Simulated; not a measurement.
Reactions of CH₃CdFO (`C[O][Cd][F]`).

Calculated with an electronic-structure code (gas phase, PBE0-D4/def2-TZVP geometries, no zero-point term in ΔE). CCSD(T)/CBS adds triple-zeta CCSD(T) − MP2 to the extrapolated MP2 energy (def2 sets, frozen cores). This one scheme is used for every species, atoms too. No spin–orbit coupling; open shells (•) take unrestricted orbitals. Spin–orbit coupling would lower the free atoms: a little for C, F, O. def2 core potentials past Kr. For Br, Cd, Mo outer-core shells are correlated without core-valence functions, so the limit isn't a true one: a few kJ/mol of doubt a bond, and 10 to 20 or more in all where bonds break to atoms. Scalar relativity is left out up to krypton. One conformer a species, not always the lowest.

Problem. Order these by ΔE at CCSD(T)/CBS, lowest first. (Estimate.)
A. `C[O][Cd][F]` → C• + Cd (atom) + F• + 3 H• + O•
B. `C[O][Cd][F]` + `O[SiH](F)[SiH2]Br` → `[F][Cd][Br]` + `CO[SiH2][SiH](O)F`
C. `C[O][Cd][F]` + `[OH][Mo]([F])(=[S])=[S]` → `C[O][Cd][OH]` + `[F][Mo]([F])(=[S])=[S]`
D. `C[O][Cd][F]` + H–F → `[F][Cd][F]` + CH₃OH
E. `C[O][Cd][F]` + CH₄ → `[CH3][Cd][F]` + CH₃OH
F. `C[O][Cd][F]` + H₂S → `[F][Cd][SH]` + CH₃OH
G. `C[O][Cd][F]` + H₂O → `C[O][Cd][OH]` + H–F
H. `C[O][Cd][F]` → `[CH2]` (triplet) + `[OH][Cd][F]`

Solution. B (-32.4 kcal/mol), F (-24.4 kcal/mol), D (-7.5 kcal/mol), E (-0.5 kcal/mol), C (+3.8 kcal/mol), G (+6.8 kcal/mol), H (+87.8 kcal/mol), A (+525.3 kcal/mol).

Largest T1 diagnostic: 0.025, for `[OH][Mo]([F])(=[S])=[S]`.

Wall times of runs on species here (2 to 13 atoms): PBE0-D4/def2-TZVP relaxation (17 runs), 0.6 s to 2.4 min each on 2 to 4 threads, plus one NVIDIA H100 GPU for one of the runs; PBE0-D4/def2-TZVP vibrational analysis (16 runs), 0.8 s to 3 min each on 2 to 4 threads. They ran on various AMD EPYC and Arm Neoverse processors (where recorded). Some hosts and some GPUs were shared, and the program was a development build.
